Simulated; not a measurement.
Two isomers of C2H8GeSi: A = `C[CH]1[SiH2][GeH2]1`, B = `C[SiH]1[CH2][GeH2]1`.

Isolated molecules relaxed with PBE0-D4/def2-TZVP; ΔE leaves out vibrations. CBS: MP2 limit from def2 TZ/QZ plus the TZ coupled-cluster correction, frozen cores. Functionals use def2-TZVPP. B3LYP here is the variant with VWN-RPA as its local correlation; programs differ in this. For Ge outer-core shells are correlated without core-valence functions, which leaves a few kJ/mol of doubt a bond. Scalar relativity is left out up to krypton.

(1) Which isomer does CCSD(T)/CBS put lower? Give the gap. (Best estimate.)

(2) Give E(B) − E(A) in kcal/mol with HF/def2-TZVPP, CCSD(T)/def2-TZVPP, PBE-D4, B2PLYP, CCSD/def2-TZVPP, B3LYP, PBE0-D4. (Best estimate.)

Largest T1 diagnostic: 0.012.

## Answers

(1) Computed: B, by 12.3 kcal/mol.

(2) Computed: HF/def2-TZVPP -12.6, CCSD(T)/def2-TZVPP -12.2, PBE-D4 -12.3, B2PLYP -12.7, CCSD/def2-TZVPP -12.3, B3LYP -12.8, PBE0-D4 -12.6. None reverses the order clearly.

Wall-clock times of runs on species here (12 atoms): PBE-D4/def2-TZVPP single point (2 runs), 1.9 to 2.8 s each; CCSD(T)/def2-TZVPP single point (2 runs), 52 s to 3.1 min each. They ran on 4 threads of Arm Neoverse V1 or Intel Xeon 6975P-C. The hosts were shared with other jobs. The program was a development build.
